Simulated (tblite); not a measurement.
C₉H₁₆.
SMILES: `C1C[C@H]2CCC[C@@H](C1)C2`

Method: GFN2-xTB as coded in tblite; computed harmonic values from a numerical Hessian at the method's own geometry, unscaled. Errors from tens to a few hundred cm⁻¹ against measured bands are possible.

Harmonic wavenumbers (cm⁻¹): 173.0, 194.9, 316.9, 333.2, 370.1, 395.4, 425.7, 461.1, 552.3, 565.4, 691.7, 806.7, 836.0, 855.8, 868.5, 905.5, 922.6, 928.7, 974.2, 991.1, 992.2, 1038.7, 1064.5, 1084.8, 1107.5, 1126.7, 1136.9, 1143.7, 1155.9, 1164.4, 1194.1, 1213.2, 1238.9, 1250.9, 1257.5, 1286.7, 1315.8, 1326.7, 1335.2, 1335.6, 1344.7, 1350.4, 1352.1, 1355.0, 1364.7, 1371.7, 1485.5, 1488.6, 1493.3, 1501.2, 1505.6, 1515.4, 1525.3, 2917.6, 2918.1, 2955.1, 2955.5, 2959.4, 2962.4, 2966.1, 2967.2, 2969.2, 2973.4, 2977.5, 2986.4, 2990.8, 2991.7, 2993.6, 2998.8.

A = 2249, B = 1820, C = 1443 MHz; mass 124.125 u (most abundant isotopes); point group Cs, symmetry number 1.

What is the zero-point energy?

Half the sum of the wavenumbers: 51238 cm⁻¹ = 146.50 kcal/mol.

Give the ideal-gas entropy at 273.15 K and 1 bar in the rigid-rotor, harmonic-oscillator model (classical rotation).

Translation 39.95, rotation 28.13, vibration 12.54: S = 80.6 cal/(mol K).

And Cp and H(273.15 K) − H(0)?

Cp = 30.54 cal/(mol K), of which vibrations give 22.59 (their classical limit is 69 R = 137.1); H(273.15 K) − H(0) = 4.45 kcal/mol without the zero-point energy, 2.28 from vibrations.

What must be added to the electronic energy to get the Gibbs energy at 273.15 K and 1 bar?

ZPE + [H(273.15 K) − H(0)] − T·S = 146.50 + 4.45 − 22.02 = 128.93 kcal/mol.

Which modes carry the vibrational entropy at 273.15 K?

173.0 cm⁻¹: 2.24; 194.9 cm⁻¹: 2.02; 316.9 cm⁻¹: 1.18; 333.2 cm⁻¹: 1.11; 370.1 cm⁻¹: 0.95; 395.4 cm⁻¹: 0.85 cal/(mol K); the other 63 give 4.19 together.

How do the functions run with temperature in this model?

| T (K) | S (cal/(mol K)) | Cp (cal/(mol K)) | H − H(0) (kcal/mol) | G − H(0) (kcal/mol) | ln q(vib) |
| --- | --- | --- | --- | --- | --- |
| 150 | 67.2 | 16.4 | 1.61 | -8.47 | 0.56 |
| 250 | 78.1 | 27.5 | 3.78 | -15.74 | 1.77 |
| 298.15 | 83.4 | 34.0 | 5.25 | -19.62 | 2.51 |
| 400 | 95.5 | 48.7 | 9.47 | -28.73 | 4.36 |
| 600 | 120.2 | 73.2 | 21.79 | -50.30 | 8.78 |
| 900 | 154.7 | 97.0 | 47.62 | -91.64 | 16.21 |

q(vib) and H(0) count from the zero-point level.

Hindered rotation and anharmonicity are outside this model.

Run on Arm Neoverse N1, one thread, no GPU, on a shared host. This covers the Hessian and the dipole derivatives.
